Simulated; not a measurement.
The numbers below are computed, except where a source is named.
All-electron atom: Te1.25+ in [Kr] 4d10 5s2 5p(up 2.75, down 0) (fractional occupations, a model configuration).

Level of theory: scalar-relativistic Kohn-Sham, r2SCAN, spin-polarised, spherical densities, finite nucleus; meta-GGA in the generalised Kohn-Sham scheme; Fermi nuclear charge, rms radius 4.7423 fm (a radial shooting solver on a logarithmic mesh with Libxc functionals).

Energy parts (hartree):
part                        energy
total                  -6794.75749
kinetic                 7119.20365
electron-nucleus      -16414.92646
Hartree                 2676.80477
exchange-correlation    -175.83945

Orbitals (lengths in bohr, moments of r in powers of bohr; <r^-3> diverges for s and p1/2):
| orbital | occ. | eigenvalue (hartree) | <r^-3> | <r^4> | <r^2> |
|---|---|---|---|---|---|
| 1s up | 1 | -1164.811 | - | 2.877e-06 | 0.001049 |
| 1s down | 1 | -1164.806 | - | 2.877e-06 | 0.001049 |
| 2s up | 1 | -179.5865 | - | 0.0004929 | 0.01693 |
| 2s down | 1 | -179.5860 | - | 0.0004929 | 0.01693 |
| 2p up | 3 | -161.1448 | 5396 | 0.0003563 | 0.01340 |
| 2p down | 3 | -161.1418 | 5396 | 0.0003563 | 0.01340 |
| 3s up | 1 | -36.31741 | - | 0.02126 | 0.1181 |
| 3s down | 1 | -36.31497 | - | 0.02125 | 0.1181 |
| 3p up | 3 | -30.28187 | 1025 | 0.02245 | 0.1186 |
| 3p down | 3 | -30.27850 | 1025 | 0.02244 | 0.1186 |
| 3d up | 5 | -21.17136 | 140.5 | 0.01997 | 0.1043 |
| 3d down | 5 | -21.16787 | 140.5 | 0.01996 | 0.1043 |
| 4s up | 1 | -6.61592 | - | 0.6479 | 0.6622 |
| 4s down | 1 | -6.60774 | - | 0.6482 | 0.6630 |
| 4p up | 3 | -4.73634 | 192.1 | 0.9099 | 0.7699 |
| 4p down | 3 | -4.72926 | 191.7 | 0.9040 | 0.7693 |
| 4d up | 5 | -1.99065 | 19.44 | 2.199 | 1.115 |
| 4d down | 5 | -1.97846 | 19.59 | 2.076 | 1.094 |
| 5s up | 1 | -1.00289 | - | 32.94 | 4.683 |
| 5s down | 1 | -0.89424 | - | 31.69 | 4.567 |
| 5p up | 2.75 | -0.62625 | 19.14 | 66.98 | 6.604 |
| 5p down | 0 | -0.50532 | 20.50 | 61.86 | 6.351 |

The highest occupied level is 5p up at -17.041 eV. The spin density at the nucleus is -3.312 e/bohr^3 (1s -0.575, 2s 0.244, 3s 0.349, 4s 1.182, 5s -4.513). The density falls to 0.001 e/bohr^3 at r = 4.13 bohr. Spin moment in Bohr magnetons: 2.75.

The run behind this took 0.26 s of wall time on one thread (processor not recorded).
